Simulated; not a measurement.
`C=C[CH2][InH2]` + `N=C=O` → `O=C=[N][InH2]` + `C=CC` at 600 K and 1 bar (ligand exchange at the In–C bond).

Computed with an electronic-structure code on PBE0-D4/def2-TZVP structures; ΔE is electronic, products minus reactants. CBS: MP2 limit from def2 TZ/QZ plus the TZ coupled-cluster correction, frozen cores. This one scheme is used for every species. Elements past krypton have def2 core potentials. For In outer-core shells are correlated without core-valence functions, which leaves a few kJ/mol of doubt a bond. One conformer a species, not always the lowest.

| species | CCSD(T)/CBS energy (Eh) | H − E (kJ/mol) | S (J/(mol·K)) |
| --- | --- | --- | --- |
| `C=C[CH2][InH2]` | -308.13010 | 273.1 | 426.0 |
| `N=C=O` | -168.51995 | 83.3 | 274.5 |
| `O=C=[N][InH2]` | -358.93890 | 110.4 | 391.3 |
| `C=CC` | -117.74610 | 248.6 | 323.1 |

H − E and S are ideal-gas, rigid-rotor, harmonic terms from PBE0-D4/def2-TZVP, for one conformer and one mirror image of each species. 1 Eh = 2625.50 kJ/mol, R = 8.31446 J/(mol·K).

Q: By hand: ΔE, ΔH, ΔS and ΔG.

A: ΔE = (-358.93890) + (-117.74610) − (-308.13010) − (-168.51995) = -0.03495 Eh = -91.8 kJ/mol. Δ(H − E) = 110.4 + 248.6 − 273.1 − 83.3 = 2.6, so ΔH = -89.2 kJ/mol. ΔS = 391.3 + 323.1 − 426.0 − 274.5 = 13.9 J/(mol·K). ΔG = -89.2 − 600 × (13.9)/1000 = -97.5 kJ/mol.

Q: By hand: the equilibrium constant, and the temperature at which ΔG would vanish if ΔH and ΔS stayed fixed.

A: log₁₀ K = −ΔG/(RT ln 10) = 8.5. ΔH and −TΔS have one sign here, so there is no such temperature.

The number of gas molecules stays the same, so ΔS is small and ΔH decides. A doubt of 5 kJ/mol in ΔE shifts log₁₀ K by 0.4 here. Other conformers and mirror images would add mixing entropy, several J/(mol·K) or more a flexible species. These are equilibria of isolated gas molecules and say nothing of rates. Largest T1 diagnostic: 0.018 (customary marks: 0.02 for closed shells, 0.045 for open ones).

Wall times of runs on species here (4 to 11 atoms): PBE0-D4/def2-TZVP relaxation (4 runs), 13 s to 1.8 min each; PBE0-D4/def2-TZVP vibrational analysis (4 runs), 16 s to 2.4 min each. They ran on 2 to 4 threads of Arm Neoverse V1 or Intel Xeon 6975P-C (where recorded). Some hosts were shared, and the program was a development build.
